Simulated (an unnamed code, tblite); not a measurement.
Forces on [closo-1-(CN)B5H4]2- (CH₄B₅N²⁻) at its PBE0-D4/def2-SVPD geometry. Charge -2, multiplicity 1.

The xTB rows come from tblite. A multiply charged anion in the gas phase is held together partly by the finite basis. At PBE-D4/def2-TZVPD the highest occupied level of the charge -2 singlet lies above zero (up to 4.08 eV). The electron is either unbound and held by the finite basis, or the level is raised by self-interaction error.

GFN1-xTB (tblite), largest force 1.86 eV/Å:

```xyz
11
positions Å, forces eV/Å
B     0.279   -1.019   -0.386    0.799   -1.501   -0.750
B    -0.950    0.324   -0.509   -1.346    0.844   -0.963
B     0.668    0.596   -0.160    0.661    0.590   -0.158
B    -1.252   -1.117    0.300    0.399    0.356   -0.096
B    -0.201   -0.083    1.104   -0.039    0.134    1.853
C     1.784    1.593   -0.427   -0.724   -0.646    0.173
N     2.648    2.364   -0.633   -0.049   -0.043    0.012
H     0.955   -1.891   -0.920   -0.075    0.093    0.058
H    -1.703    1.015   -1.186    0.080   -0.077    0.074
H    -2.146   -1.917    0.513    0.309    0.277   -0.074
H    -0.082    0.135    2.304   -0.016   -0.026   -0.130
```

GFN2-xTB (tblite), largest force 2.82 eV/Å:

```
B -0.560 0.426 0.367
B 0.337 -0.555 0.457
B 0.187 0.167 -0.045
B 1.713 1.529 -0.410
B -0.211 -0.258 -0.721
C -2.071 -1.849 0.495
N 1.065 0.951 -0.255
H 0.240 -0.347 -0.199
H -0.304 0.248 -0.253
H -0.426 -0.380 0.102
H 0.028 0.068 0.461
```

PBE-D4/def2-TZVPD (unnamed code), largest force 1.19 eV/Å:

```
B -0.062 0.013 0.032
B 0.004 -0.060 0.039
B 0.240 0.214 -0.057
B -0.062 -0.057 0.015
B -0.037 -0.038 -0.048
C -0.872 -0.778 0.208
N 0.689 0.615 -0.165
H -0.052 0.083 0.045
H 0.074 -0.054 0.058
H 0.081 0.073 -0.019
H -0.003 -0.012 -0.107
```

Wall times with 11 atoms in the input: PBE-D4/def2-TZVPD single point in the unnamed code, 3.7 s on 4 threads, on Arm Neoverse V2. The times give a sense of scale. The hosts were shared, so the times are rough. The unnamed code was a development build.
